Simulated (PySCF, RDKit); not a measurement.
The same groups moved round the core (benzothiophene silyl+ethynyl). All species are isolated molecules in the gas phase. Strings in code marks are SMILES.

Quantity: electronic energy of isomers of C10H8SSi relative to `C#Cc1c([SiH3])sc2ccccc12`, in eV. Force-field values (RDKit) are differences of steric energies, which aren't made for comparing isomers with other bonds.

Level 1: B3LYP/6-311+G** // PBE-D3(BJ)/def2-SVP (PySCF)
Level 2: B3LYP/6-31G* // PBE-D3(BJ)/def2-SVP (PySCF)
Level 3: PBE/6-31G* // PBE-D3(BJ)/def2-SVP (PySCF)
Level 4: MMFF94, relaxed from the DFT geometry (RDKit)

```
species                     level 1  level 2  level 3  level 4
--------------------------  -------  -------  -------  -------
`C#Cc1cc2ccc([SiH3])cc2s1`    0.110    0.108    0.107    0.361
`C#Cc1ccc([SiH3])c2ccsc12`    0.142    0.132    0.123     0.58
`C#Cc1cc2cc([SiH3])ccc2s1`    0.113    0.111    0.111    0.367
`C#Cc1cc2sccc2cc1[SiH3]`      0.142    0.119    0.113    0.037
`C#Cc1c([SiH3])ccc2ccsc12`    0.149    0.120    0.108    0.426
`C#Cc1cc([SiH3])c2ccsc2c1`    0.136    0.135    0.134    0.108
`C#Cc1c([SiH3])ccc2sccc12`    0.137    0.113    0.101    0.359
`C#Cc1cc2c([SiH3])cccc2s1`    0.114    0.113    0.101    0.246
```
